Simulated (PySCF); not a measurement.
## Computed structure and properties of [Nd(CO)2]3+

System: [Nd(CO)2]3+ (singlet in the valence; each metal's 4f electrons, 3 of them, lie in its core potential, out of spins and levels); start: displaced along the imaginary mode (C2v). Method: PySCF 2.14.0, RKS PBE0, Nd lcecp-1-SVP with ECP49, C def2-SVP, O def2-SVP; non-relativistic Hamiltonian with scalar-relativistic core potentials where named; density fitting; no spin-orbit coupling.

Input of the relaxation:

```python
mol = gto.M(atom='''
Nd    -0.08792     0.00409    -0.00000
C      0.18700    -0.00869     2.72039
O      0.24973    -0.01161     3.83253
C      0.18700    -0.00869    -2.72039
O      0.24973    -0.01161    -3.83253''',
    basis={'Nd': 'lcecp-1-SVP', 'C': 'def2-SVP', 'O': 'def2-SVP'},
    ecp={'Nd': 'lcecp-1-SVP'},
    charge=3, spin=0)
mf = dft.RKS(mol, xc='PBE0')
mf.grids.atom_grid = (50, 194)  # f atoms: unpruned, at least (60, 302)
mf = mf.density_fit()  # fitting sets: Nd AutoAux, C def2-universal-JKFIT, O def2-universal-JKFIT
mf.conv_tol = 1e-08; mf.max_cycle = 55
mf.kernel(dm0)  # dm0: converged density of the start geometry
# quasi-Newton relaxation in Cartesian coordinates to a largest gradient under 0.00045 Eh/bohr, steps kept in the point group
```

Run from Python with OMP_NUM_THREADS=2; the lines above give its settings. Where DIIS fails, smearing, a level shift and second-order steps follow.
It took 55 s on 2 threads of Arm Neoverse V1, on a shared host, from the converged density of the start.

Course of the relaxation:

```json
{"step": "0", "energy above end (eV)": "0.1571", "largest force component within the symmetry (eV/Å)": "0.255"}
{"step": "1", "energy above end (eV)": "0.1535", "largest force component within the symmetry (eV/Å)": "0.355"}
{"step": "2", "energy above end (eV)": "0.1406", "largest force component within the symmetry (eV/Å)": "0.227"}
{"step": "3", "energy above end (eV)": "0.1243", "largest force component within the symmetry (eV/Å)": "0.168"}
{"step": "4", "energy above end (eV)": "0.1055", "largest force component within the symmetry (eV/Å)": "0.472"}
{"step": "5", "energy above end (eV)": "0.0804", "largest force component within the symmetry (eV/Å)": "1.520"}
{"step": "6", "energy above end (eV)": "0.0627", "largest force component within the symmetry (eV/Å)": "0.198"}
{"step": "7", "energy above end (eV)": "0.0515", "largest force component within the symmetry (eV/Å)": "0.253"}
{"step": "14", "energy above end (eV)": "0.0026", "largest force component within the symmetry (eV/Å)": "0.186"}
{"step": "15", "energy above end (eV)": "0.0011", "largest force component within the symmetry (eV/Å)": "0.246"}
{"step": "16", "energy above end (eV)": "0.0005", "largest force component within the symmetry (eV/Å)": "0.081"}
{"step": "17", "energy above end (eV)": "0.0001", "largest force component within the symmetry (eV/Å)": "0.020"}
{"step": "18", "energy above end (eV)": "0.0000", "largest force component within the symmetry (eV/Å)": "0.037"}
{"step": "19", "energy above end (eV)": "0.0000", "largest force component within the symmetry (eV/Å)": "0.009"}
```
(The steps between are left out.)

Relaxed geometry (C2v):

```xyz
5

Nd   -1.2510    0.0582    0.0000
C     0.2100   -0.0098    2.2351
O     0.8082   -0.0376    3.1719
C     0.2100   -0.0098   -2.2351
O     0.8082   -0.0376   -3.1719
```

```json
{"contact": "Nd1–C2 (CO)", "Å": "2.671"}
{"contact": "Nd1–C4 (CO)", "Å": "2.671"}
```

On the finer grid (75, 302):

- HOMO: -27.40 eV
- LUMO: -19.93 eV
- Dipole about the centre of mass: 2.38 D
- Set of Mulliken populations of Nd1 outside the core potential: s 2.11, p 6.05, d 0.39, f 0.02
- D3(BJ) dispersion energy (not in the energies): -0.082 eV

```
atom  Mulliken (e)  Löwdin (e)  spin (e)
 Nd1          2.44        2.04      0.00
  C2          0.02        0.13      0.00
  O3          0.26        0.35      0.00
  C4          0.02        0.13      0.00
  O5          0.26        0.35      0.00
```

The 4f levels lie in the core potential and are missing. Their spin isn't counted.

On the grid (50, 194), as all that follows. Harmonic modes: a minimum within the noise of the softest modes; lowest 28 cm⁻¹ (negative: unstable), highest 2410 cm⁻¹, zero-point energy 0.394 eV.

Taking off one CO (charge 0, singlet; the rest: singlet) in vacuum, both parts rigid, costs 2.30 eV; the small basis without counterpoise inflates it. Parting with an electron moved from the ligand to the metal can be far cheaper, even downhill.

Rigid scan of CO along the line from its metal:

distance to C2 (Å), energy (eV) and a bar:
```
     2.37      0.339 ##############################
     2.47      0.133 ############
     2.57      0.029 ###
     2.67      0.000 
     2.77      0.023 ##
     2.87      0.082 #######
     3.07      0.263 #######################
```

One start shape was tried, so this needn't be the lowest isomer.

An lcecp potential fixes the number of 4f electrons, so in runs with it no electron can move into or out of that shell.
